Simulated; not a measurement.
Geometry optimisation, DFT PBE, scalar-relativistic, plane waves, PAW.

Input file:

```yaml
accuracy: low
crystal:
  lattice:
    - [7.67918, 0.0, 0.0]
    - [0.0, 15.358359, 0.0]
    - [0.0, 0.0, 20.219735]
  atoms:
    - { symbol: H, position: [0.409392, 0.0, 0.0494566] }
    - { symbol: H, position: [0.090608, 0.0, 0.0494566] }
    - { symbol: H, position: [0.909392, 0.0, 0.0494566] }
    - { symbol: H, position: [0.590608, 0.0, 0.0494566] }
    - { symbol: H, position: [0.409392, 0.25, 0.0494566] }
    - { symbol: H, position: [0.090608, 0.25, 0.0494566] }
    - { symbol: H, position: [0.909392, 0.25, 0.0494566] }
    - { symbol: H, position: [0.590608, 0.25, 0.0494566] }
    - { symbol: H, position: [0.409392, 0.5, 0.0494566] }
    - { symbol: H, position: [0.090608, 0.5, 0.0494566] }
    - { symbol: H, position: [0.909392, 0.5, 0.0494566] }
    - { symbol: H, position: [0.590608, 0.5, 0.0494566] }
    - { symbol: H, position: [0.409392, 0.75, 0.0494566] }
    - { symbol: H, position: [0.090608, 0.75, 0.0494566] }
    - { symbol: H, position: [0.909392, 0.75, 0.0494566] }
    - { symbol: H, position: [0.590608, 0.75, 0.0494566] }
    - { symbol: Si, position: [0.25, 0.0, 0.0922613] }
    - { symbol: Si, position: [0.75, 0.0, 0.0922613] }
    - { symbol: Si, position: [0.25, 0.25, 0.0922613] }
    - { symbol: Si, position: [0.75, 0.25, 0.0922613] }
    - { symbol: Si, position: [0.25, 0.5, 0.0922613] }
    - { symbol: Si, position: [0.75, 0.5, 0.0922613] }
    - { symbol: Si, position: [0.25, 0.75, 0.0922613] }
    - { symbol: Si, position: [0.75, 0.75, 0.0922613] }
    - { symbol: Si, position: [0.25, 0.125, 0.1593987] }
    - { symbol: Si, position: [0.75, 0.125, 0.1593987] }
    - { symbol: Si, position: [0.25, 0.375, 0.1593987] }
    - { symbol: Si, position: [0.75, 0.375, 0.1593987] }
    - { symbol: Si, position: [0.25, 0.625, 0.1593987] }
    - { symbol: Si, position: [0.75, 0.625, 0.1593987] }
    - { symbol: Si, position: [0.25, 0.875, 0.1593987] }
    - { symbol: Si, position: [0.75, 0.875, 0.1593987] }
    - { symbol: Si, position: [0.0, 0.125, 0.2265361] }
    - { symbol: Si, position: [0.5, 0.125, 0.2265361] }
    - { symbol: Si, position: [0.0, 0.375, 0.2265361] }
    - { symbol: Si, position: [0.5, 0.375, 0.2265361] }
    - { symbol: Si, position: [0.0, 0.625, 0.2265361] }
    - { symbol: Si, position: [0.5, 0.625, 0.2265361] }
    - { symbol: Si, position: [0.0, 0.875, 0.2265361] }
    - { symbol: Si, position: [0.5, 0.875, 0.2265361] }
    - { symbol: Si, position: [0.0, 0.0, 0.2936735] }
    - { symbol: Si, position: [0.5, 0.0, 0.2936735] }
    - { symbol: Si, position: [0.0, 0.25, 0.2936735] }
    - { symbol: Si, position: [0.5, 0.25, 0.2936735] }
    - { symbol: Si, position: [0.0, 0.5, 0.2936735] }
    - { symbol: Si, position: [0.5, 0.5, 0.2936735] }
    - { symbol: Si, position: [0.0, 0.75, 0.2936735] }
    - { symbol: Si, position: [0.5, 0.75, 0.2936735] }
    - { symbol: Si, position: [0.25, 0.0484534, 0.3558652] }
    - { symbol: Si, position: [0.75, 0.0484534, 0.3558652] }
    - { symbol: Si, position: [0.25, 0.2015466, 0.3558652] }
    - { symbol: Si, position: [0.75, 0.2015466, 0.3558652] }
    - { symbol: Si, position: [0.25, 0.5484534, 0.3558652] }
    - { symbol: Si, position: [0.75, 0.5484534, 0.3558652] }
    - { symbol: Si, position: [0.25, 0.7015466, 0.3558652] }
    - { symbol: Si, position: [0.75, 0.7015466, 0.3558652] }
    - { symbol: Cl, position: [0.75, -0.0006211, 0.4559771] }
    - { symbol: Cl, position: [0.25, 0.2506211, 0.4559771] }
    - { symbol: Cl, position: [0.75, 0.2506211, 0.4559771] }
    - { symbol: Cl, position: [0.25, 0.4993789, 0.4559771] }
    - { symbol: Cl, position: [0.75, 0.4993789, 0.4559771] }
    - { symbol: Cl, position: [0.25, 0.7506211, 0.4559771] }
    - { symbol: Cl, position: [0.75, 0.7506211, 0.4559771] }
basis:
  ecutwfc: 420.0
kpoints:
  mp_grid: { grid: [1, 1, 1] }
hamiltonian:
  xc: pbe
  pseudopotentials: { kind: paw, paw: { folder: soft_1 } }
scf:
  occupations: { method: fermi_dirac, width: 0.02 }
  lower_state_search: "off"
relax:
  f_tol: 0.08
  max_steps: 25
  adjacent_minimum: "off"
  constraints:
    - { sites: [0, 1, 2, 3, 4, 5, 6, 7, 8, 9, 10, 11, 12, 13, 14, 15, 16, 17, 18, 19, 20, 21, 22, 23] }
```

Launched with:

```bash
$ dft run input.yaml --threads 4 --pin off --max-ram 10240MiB --backend cpu --events-out ev --progress --plain --runs-dir out
```

Q: Where does it end, and by what steps?

A: The forces met the threshold. The threshold is loose, so the end isn't yet a minimum. Limits of this set-up: coarse k mesh, thin slab, slab without dipole correction, odd electron count without spin, a typed lattice constant that wasn't relaxed here, low accuracy level. After 4 steps the energy has fallen by 1.332 eV; Si49 moved furthest, 0.34 Å.

```json
{"step": "0", "energy less start (eV)": "0.0000", "largest force component (eV/Å)": "1.605", "accepted": "yes"}
{"step": "1", "energy less start (eV)": "-1.2634", "largest force component (eV/Å)": "0.388", "accepted": "yes"}
{"step": "2", "energy less start (eV)": "-1.3177", "largest force component (eV/Å)": "0.171", "accepted": "yes"}
{"step": "3", "energy less start (eV)": "-1.3253", "largest force component (eV/Å)": "0.118", "accepted": "yes"}
{"step": "4", "energy less start (eV)": "-1.3322", "largest force component (eV/Å)": "0.066", "accepted": "yes"}
```

```xyz
63
Lattice="7.6792 0.0000 0.0000 0.0000 15.3584 0.0000 0.0000 0.0000 20.2197" Properties=species:S:1:pos:R:3
H 3.144 0.000 1.000
H 0.696 0.000 1.000
H 6.983 0.000 1.000
H 4.535 0.000 1.000
H 3.144 3.840 1.000
H 0.696 3.840 1.000
H 6.983 3.840 1.000
H 4.535 3.840 1.000
H 3.144 7.679 1.000
H 0.696 7.679 1.000
H 6.983 7.679 1.000
H 4.535 7.679 1.000
H 3.144 11.519 1.000
H 0.696 11.519 1.000
H 6.983 11.519 1.000
H 4.535 11.519 1.000
Si 1.920 0.000 1.865
Si 5.759 0.000 1.865
Si 1.920 3.840 1.865
Si 5.759 3.840 1.865
Si 1.920 7.679 1.865
Si 5.759 7.679 1.865
Si 1.920 11.519 1.865
Si 5.759 11.519 1.865
Si 1.920 1.918 3.158
Si 5.759 1.920 3.161
Si 1.920 5.758 3.266
Si 5.759 5.763 3.261
Si 1.920 9.599 3.149
Si 5.759 9.598 3.149
Si 1.920 13.438 3.256
Si 5.759 13.438 3.258
Si 0.004 1.921 4.442
Si 3.835 1.921 4.442
Si -0.004 5.761 4.642
Si 3.844 5.761 4.642
Si 0.000 9.593 4.438
Si 3.840 9.593 4.438
Si 0.001 13.428 4.628
Si 3.839 13.428 4.628
Si -0.012 0.067 5.877
Si 3.851 0.067 5.877
Si -0.017 3.755 5.893
Si 3.857 3.755 5.893
Si 0.004 7.764 5.902
Si 3.836 7.764 5.902
Si -0.004 11.431 5.888
Si 3.843 11.431 5.888
Si 1.920 0.800 6.856
Si 5.759 0.700 7.092
Si 1.920 3.153 7.050
Si 5.759 3.132 7.098
Si 1.920 8.396 7.105
Si 5.759 8.378 7.094
Si 1.920 10.829 7.081
Si 5.759 10.806 7.089
Cl 5.759 0.014 9.056
Cl 1.920 3.797 9.023
Cl 5.759 3.794 9.066
Cl 1.920 7.737 9.074
Cl 5.759 7.695 9.055
Cl 1.920 11.579 9.021
Cl 5.759 11.474 9.055
```

Whether the end is a true minimum wasn't checked by a vibrational analysis.

Time of the run: 92 s on 4 threads of Arm Neoverse V1, with other jobs on the host, peak memory 1.8 GiB.
